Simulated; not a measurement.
Species: Bk I. Configuration: [Rn] 5f8 7s2 7p1 (not the ground configuration). All-electron calculation, scalar-relativistic Kohn-Sham, PBE, spin-polarised, spherical densities, finite nucleus; open shells are filled with parallel spins first (spin-orbit coupling, left out, can overturn this in heavy ions); Fermi nuclear charge, rms radius 5.82 fm (estimated from 0.836 A^(1/3) + 0.57 fm). Program: a radial shooting solver on a logarithmic mesh with Libxc functionals.

Radial electron density D(r) = 4 pi r^2 rho(r):

r (bohr)  D(r) (e/bohr)   spin D(r)
0.003201          98.40  -0.0000754
0.003787          111.1  -0.0000717
0.004444          122.4  -0.0000592
0.005257          132.3  -0.0000320
0.006219          139.4   0.0000158
0.007298          142.5   0.0000866
0.008633          141.7    0.000194
0.01021           137.3    0.000340
0.01208           130.9    0.000520
0.01418           125.7    0.000709
0.01677           124.7    0.000884
0.01984           131.4    0.000955
0.02328           145.7    0.000810
0.02754           166.1    0.000287
0.03257           185.0   -0.000695
0.03853           193.8    -0.00186
0.04522           188.2    -0.00198
0.05349           171.5     0.00234
0.06328           156.1      0.0190
0.07426           155.2      0.0601
0.08784           170.5       0.153
0.1039            186.8       0.326
0.1229            182.7       0.605
0.1442            156.2       0.959
0.1706            126.3        1.35
0.2019            119.7        1.59
0.2369            132.6        1.51
0.2802            138.1        1.02
0.3315            116.0       0.338
0.3921            79.56     -0.0258
0.4601            55.33       0.423
0.5443            47.62        1.88
0.6439            45.68        3.89
0.7556            39.50        5.49
0.8939            29.72        6.16
1.057             21.53        5.67
1.251             16.02        4.39
1.468             11.82        2.95
1.736             7.733        1.64
2.054             4.448       0.770
2.41              2.497       0.355
2.851             1.511       0.210
3.373             1.097       0.211
3.99             0.8393       0.243
4.682            0.5977       0.241
5.539            0.3598       0.192
6.552            0.1833       0.123
7.689           0.08348      0.0664
9.096           0.03146      0.0282
10.76          0.009737     0.00932
12.73          0.002293     0.00226
14.94         0.0004215    0.000419

D(r) has 4 maxima, at r = 0.00766, 0.0392, 0.111, 0.269 bohr, and minima at 0.0159, 0.0691, 0.192 bohr, inside which lie 1.82, 10.76, 30.15 electrons.

The run behind this took 0.34 s of wall time on one thread (processor not recorded).
